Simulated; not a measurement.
`[CH3][Ga]([Cl])[I]` and `[CH3][Ga]([F])[I]` differ in one atom or group.

PBE0-D4/def2-TZVP geometries, multiplicity 1.

Elements past krypton have def2 core potentials. Scalar relativity is left out up to krypton.

| property | `[CH3][Ga]([Cl])[I]` |
| --- | --- |
| LUMO energy (PBE/def2-TZVPP) / eV | -2.17 |
| size of the dipole moment (ωB97M-V/def2-TZVPP) / D | 2.45 |
| HOMO–LUMO gap (PBE0/def2-TZVPP) / eV | 6.31 |
| HOMO–LUMO gap (PBE/def2-TZVPP) / eV | 4.41 |
| size of the dipole moment (B3LYP/def2-TZVPP) / D | 2.44 |
| HOMO–LUMO gap (ωB97M-V/def2-TZVPP) / eV | 10.16 |

Give the same properties after the change, and the shifts. (Estimate.)

Computed: 
| property | `[CH3][Ga]([F])[I]` | shift |
| --- | --- | --- |
| LUMO energy (PBE/def2-TZVPP) / eV | -1.96 | 0.21 |
| size of the dipole moment (ωB97M-V/def2-TZVPP) / D | 2.78 | 0.33 |
| HOMO–LUMO gap (PBE0/def2-TZVPP) / eV | 6.62 | 0.31 |
| HOMO–LUMO gap (PBE/def2-TZVPP) / eV | 4.69 | 0.28 |
| size of the dipole moment (B3LYP/def2-TZVPP) / D | 2.79 | 0.35 |
| HOMO–LUMO gap (ωB97M-V/def2-TZVPP) / eV | 10.46 | 0.30 |

With PBE0 the HOMO falls by 0.08 eV and the LUMO rises by 0.23 eV, so the gap widens by about 0.31 eV. PBE moves the HOMO by -0.07 eV and ωB97M-V by -0.09 eV. Dipoles are sizes alone; their direction can turn.

B3LYP here is the variant with VWN-RPA as its local correlation; programs differ in this.

Spin–orbit coupling is left out; it splits and shifts lone-pair levels of the heavy atoms by tenths of an eV.

Positive LUMOs are unbound, so they and the gaps depend on the basis.

Wall-clock times of runs on species here (7 atoms): PBE0-D4/def2-TZVPP single point (2 runs), 2.5 to 11 s each; B97M-V/def2-TZVPP single point (2 runs), 5.5 to 23 s each; wB97M-V/def2-TZVPP single point (2 runs), 7.5 to 26 s each; PBE0-D4/def2-TZVP relaxation (2 runs), 22 to 43 s each; PBE0-D4/def2-TZVP vibrational analysis (2 runs), 82 s to 4.1 min each. They ran on 2 to 4 threads of AMD EPYC 7B13 (where recorded). Some hosts were shared with other jobs. The program was a development build.
